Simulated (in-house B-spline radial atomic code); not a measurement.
Lr⁺. Computed with a B-spline radial atomic code. Model: all-electron spherical atom, spin shells full or empty, radial basis limit, no spin-orbit coupling, Breit or QED, empty-state partial waves extrapolated as (l+1/2)^-4, RPA, G0W0 and static COHSEX of the highest shell as one setting changes (uncorrelated shells keep exact exchange).

Without the two-electron picture change, core correlation of heavy ions comes too large.

Given: element Lr; charge 1; filled core Rn; hamiltonian one-electron scalar X2C; mean-field start PBE0; highest l of empty states 9; nuclear rms radius 5.9465 fm; highest mean-field shell 7s.

Shell: 5f 7 7, 7s 1 1 (electrons up and down).

```csv
natural log step of frequency grid,RPA correlation energy (hartree),G0W0 level (eV),G0W0 minus most complete (meV),RPA minus most complete (millihartree),linearised minus solved G0W0 (meV)
0.25,-9.8107,-14.692,0,0,7.2
0.4,?,?,?,?,?
0.6,?,?,?,?,?
0.9,-9.8107,-14.692,-0.1,0,7
1.3,-9.8112,-14.693,-1.8,-0.5,8.3
1.8,-9.7843,-14.674,18,26.4,8.5
2.5,-9.7734,-14.64,52.1,37.3,7.2
3.5,-9.5959,-14.541,150.6,214.8,33.3
```

Problem. What follows for natural log step of frequency grid = 0.4?

Solution. RPA correlation energy -9.8107 hartree; G0W0 level -14.692 eV; G0W0 minus most complete 0 meV; RPA minus most complete 0 millihartree; linearised minus solved G0W0 7.2 meV.

Problem. What follows for natural log step of frequency grid = 0.6?

Solution. RPA correlation energy -9.8107 hartree; G0W0 level -14.692 eV; G0W0 minus most complete 0 meV; RPA minus most complete 0 millihartree; linearised minus solved G0W0 7.2 meV.

Timing: 8 timed runs behind this needed 1.5 to 6.8 s of wall time each (median 2.4 s), on one thread of Intel Xeon 6975P-C (Granite Rapids). The hosts were shared, so the times are rough.
